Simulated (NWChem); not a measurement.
|  | SMILES | formula | geometry optimised at |
|---|---|---|---|
| A | [F][Cu] | CuF | PBE0/def2-SVP |
| B | [Cs][F] | CsF | PBE0/def2-SVP |
| C | [OH][Ge]([OH])([F])[F] | GeH2O2F2 | PBE0/def2-SVP |
| D | [SeH][Be][SeH] | BeH2Se2 | PBE0/def2-SVP |

**Question.** Rank by lowest singlet excitation energy, lowest first, as NWChem gives it at PBE0/def2-SVPD, TDA; def2 core potentials past Kr. Flexible species stand in one conformer each, which need not be the lowest.

**Answer.** A (2.41 eV), B (4.58 eV), D (5.04 eV), C (7.55 eV)
